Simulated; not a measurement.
The structure below was handed to an optimiser as a first guess. [Sn(OH)3]+, multiplicity 3.

```xyz
7

Sn     0.1119    -0.1268     0.1495
O      1.7249    -0.5064    -0.6450
H      2.0646    -0.1089    -1.4334
O     -0.3295    -0.9648     1.7133
H     -1.2103    -0.7604     2.0800
O     -1.2347     0.9640    -0.5014
H     -1.1268     1.5033    -1.3630
```
Charge +1, spin multiplicity 3.

Calculation: PBE0/def2-TZVP with def2 ECPs, unrestricted as run.

After 17 energy evaluations the energy has fallen by 283.6 kJ/mol and the intended bonds are there, in a shape that is pyramidal, angles summing to 276°. The end point (Cs): minimum.

Final geometry:
```xyz
7

Sn     0.1677     0.4085     0.7333
O      1.1406    -0.4338    -0.8505
H      1.7487     0.0943    -1.3954
O     -0.7212    -1.0793     1.5741
H     -0.8083    -1.0908     2.5375
O     -0.8600     0.6718    -1.0103
H     -0.6674     1.4293    -1.5888
```

At this level the state lies 203.0 kJ/mol above the end found at multiplicity 1. At the end point <S²> = 2.02. Spin–orbit coupling is left out, which matters for heavy atoms. Bonds are judged by distance (1.2 times the sum of covalent radii, 1.32 for bridging hydrogen, 1.5 where pieces are held stiffly; atoms across a flat four-ring of two O, N, S or halogen bridges, and doubly bridged s-block atoms, are not joined).

The first relaxation and Hessian took around 9 core-minutes (rough).
